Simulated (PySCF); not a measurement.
Species: C₅H₈BFO₂.
Structure used (PBE0-D3(BJ)/def2-SVP), in Å, numbered top down from 1:
```xyz
17
C5H8BFO2 angstrom
C      0.6792   -2.2165   -0.0196
C      0.5521   -0.8955   -0.2360
C      1.7076   -0.0230   -0.0484
C      1.7026    1.3013   -0.2174
F      2.7971    2.0339   -0.0344
C     -0.7542   -0.2831   -0.6547
B     -1.4930    0.5904    0.4462
O     -2.5732    1.3748    0.1436
O     -1.0803    0.5526    1.7346
H      1.6284   -2.6491    0.3070
H     -0.1639   -2.8987   -0.1533
H      2.6511   -0.4851    0.2573
H      0.8418    1.9067   -0.5144
H     -0.6133    0.3292   -1.5653
H     -1.4542   -1.0845   -0.9496
H     -2.8122    1.3552   -0.7869
H     -1.6317    1.1062    2.2991
```

Level: PBE0/def2-SVPD in PySCF, non-relativistic, on one gas-phase PBE0-D3(BJ)/def2-SVP geometry that isn't relaxed in the solvent. The solvent is an IEF-PCM continuum (Bondi radii, 1.10 Å for H, scaled by 1.2), and excitations are vertical TDDFT with non-equilibrium linear response and a frozen core. The model holds no explicit solvent molecules, cavitation or dispersion.

Gas-phase singlets (H = HOMO, L = LUMO):

```tsv
state	E (eV)	λ (nm)	f	leading configurations
S1	5.565	223	0.047	H→L+1 90%, H→L 9%
S2	5.642	220	0.474	H→L 87%, H→L+1 9%
S3	6.427	193	0.005	H→L+3 90%
S4	6.540	190	0.006	H→L+4 62%, H→L+2 32%
S5	6.694	185	0.007	H→L+2 31%, H→L+4 24%
```

Q: How does the list change in acetonitrile (ε = 35.69)?

A: 
| state | E (eV) | λ (nm) | f | leading configurations | change by rank (eV) |
| --- | --- | --- | --- | --- | --- |
| S1 | 5.484 | 226 | 0.607 | H→L 96% | -0.081 |
| S2 | 5.966 | 208 | 0.019 | H→L+1 95% | +0.324 |
| S3 | 6.587 | 188 | 0.005 | H→L+2 65%, H-1→L 27% | +0.160 |
| S4 | 6.707 | 185 | 0.014 | H-1→L 44%, H→L+3 20% | +0.167 |
| S5 | 6.730 | 184 | 0.012 | H→L+3 65%, H→L+2 12% | +0.036 |

Q: The ground-state energy changes by -0.415 eV from gas to acetonitrile. By how much does the total energy of gas-phase S2 change?

A: E(S2) = E(S0) + excitation energy, so it changes by -0.415 − 0.158 = -0.573 eV: it is lowered more than the ground state, which is what a red shift means. This is the vertical state, with the slow part of the continuum still set for S0.

Q: How do the frontier levels move from gas to acetonitrile?

A: 
```
orbital  gas (eV)  solvent (eV)  change (eV)
 LUMO+2      0.94          1.16        +0.22
 LUMO+1     -0.12          0.24        +0.36
   LUMO     -0.72         -0.75        -0.03
   HOMO     -6.52         -6.57        -0.05
 HOMO-1     -8.53         -8.50        +0.03
 HOMO-2     -9.55         -9.41        +0.14
 HOMO-3     -9.72         -9.57        +0.15
```

The HOMO–LUMO gap goes from 5.80 to 5.82 eV. Rows go by rank; for LUMO+2 the atom shares or the degeneracy differ between the runs, so the row needn't follow one orbital.

Time: 59 s of wall time; peak memory 1.1 GiB. Hardware: one thread, Arm Neoverse V2 (aarch64), shared host. This is the whole response run at PBE0/def2-SVPD in acetonitrile, SCF included.
